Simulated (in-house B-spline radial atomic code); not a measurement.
## wB97X excitations of Ra III (Ra2+)

Method: wB97X. Computed with a B-spline radial code for spherical atoms: linear response of the closed shell [Xe] 4f14 5d10 6s2 6p6 with the functional's adiabatic kernel; scalar-relativistic (spin-free one-electron X2C), finite nucleus, no spin-orbit coupling, no double excitations, S, P, D and F terms only; shells from n = 4 respond. Only terms of natural parity with L up to 3 were computed.

Spin-orbit coupling is strong here, so these LS terms don't match observed levels.

Command:
```bash
python run_td.py task.json out
```
Settings (radii: box in bohr, nucleus in fm):
```
Z                        88
electrons                86
configuration            [Xe] 4f14 5d10 6s2 6p6
hamiltonian              x2c
method                   wb97x
box_radius               29.48
rms_radius               5.7211
intervals                72
```

Time taken, with all properties: 7 s on 1 thread of Intel(R) Xeon(R) Platinum 8559C (Emerald Rapids), with other jobs on the host.

The lowest states, in the order of their Tamm-Dancoff energies; the method's threshold (minus the highest occupied level) is 32.53 eV. Labels give the largest channel, * marks a mixed state, and oscillator strengths are full-response dipole values. Semilocal kernels can invert the small singlet-triplet splittings of Rydberg terms. Energies in eV:

```tsv
state	full response	Tamm-Dancoff	oscillator strength
6p → 6d 3P*	16.551	16.600	-
6p → 7s 3P*	?	?	-
6p → 6d 3F	16.776	16.849	-
6p → 7s 1P	16.905	16.924	0.561
6p → 6d 1F	17.474	17.496	-
6p → 5f 3D	19.962	20.022	-
6p → 7p 3S	20.303	20.318	-
6p → 6d 1P	19.967	20.398	4.67
6p → 7p 1D	20.771	20.780	-
6p → 7p 3D	20.777	20.782	-
6p → 7p 1S	21.543	21.633	-
6p → 5f 1D	22.768	22.940	-
6p → 8s 3P*	23.973	23.981	-
6p → 8s 1P	?	?	?
6p → 7d 3P*	24.525	24.531	-
6p → 7d 3F	24.557	24.569	-
```

Where does 6p → 8s 1P lie?

At 24.243 eV in full response, 24.248 eV in Tamm-Dancoff, oscillator strength 0.182.

Where does 6p → 7s 3P lie?

At 16.806 eV in full response, 16.815 eV in Tamm-Dancoff.

How large is the singlet-triplet splitting of 6p → 7s (P terms) in Tamm-Dancoff?

0.108 eV, from the unrounded values.

What polarisabilities and dispersion coefficient does the method give?

Dipole 13.67 bohr³, quadrupole 66.83 bohr⁵, C6 122.5 hartree·bohr⁶ for two such species.
